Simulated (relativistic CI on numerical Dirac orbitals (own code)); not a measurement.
Radial parameters of Ts CVI

These numbers are calculated, not measured: Dirac-Coulomb-Breit CI, orbitals from a KLI potential per configuration, model QED (radiative potential, 1s self-energy scaled to tabulated hydrogen-like ionisation energies up to Z = 110 and extrapolated), unscaled Slater integrals (own radial code, finite nucleus).

Slater integrals F^k, G^k are unscaled and averaged over j, outside the closed core [Ne]; ζ comes from projecting the Hamiltonian with its Breit term on Σ l·s of the shell.

- 3s 3p: G^1(3s,3p) = 1.2199e+06, ζ(3p) = 2.1285e+07 cm⁻¹; <r>(3s) = 0.09286, <r^2>(3s) = 0.01003, <r>(3p) = 0.09876, <r^2>(3p) = 0.01155 (bohr units).
- 3p2: F^2(3p,3p) = 930630, ζ(3p) = 2.1293e+07 cm⁻¹; <r>(3p) = 0.09879, <r^2>(3p) = 0.01156 (bohr units).
- 3s 3d: G^2(3s,3d) = 893430, ζ(3d) = 2.1795e+06 cm⁻¹; <r>(3s) = 0.09285, <r^2>(3s) = 0.01003, <r>(3d) = 0.0922, <r^2>(3d) = 0.009822 (bohr units).

Averages of the first 10 configurations, taken without configuration mixing, which lowers the lowest level and can move excited configurations by several eV; other configurations of the list can lie among them:

| Configuration | Parity | States | Average energy above the lowest level (eV) |
| --- | --- | --- | --- |
| 3s2 | even | 1 | 6.0 |
| 3s 3p | odd | 12 | 2925.4 |
| 3p2 | even | 15 | 5889.3 |
| 3s 3d | even | 20 | 5013.4 |
| 3d2 | even | 45 | 10044.3 |
| 3p 3d | odd | 60 | 7958.7 |
| 3p 4s | odd | 12 | 13721.4 |
| 3s 4s | even | 4 | 10764.4 |
| 3d 4s | even | 20 | 15791.4 |
| 3s 4p | odd | 12 | 11957.9 |

The calculation behind this took 1.2 s (wall time) on one thread (processor not recorded).
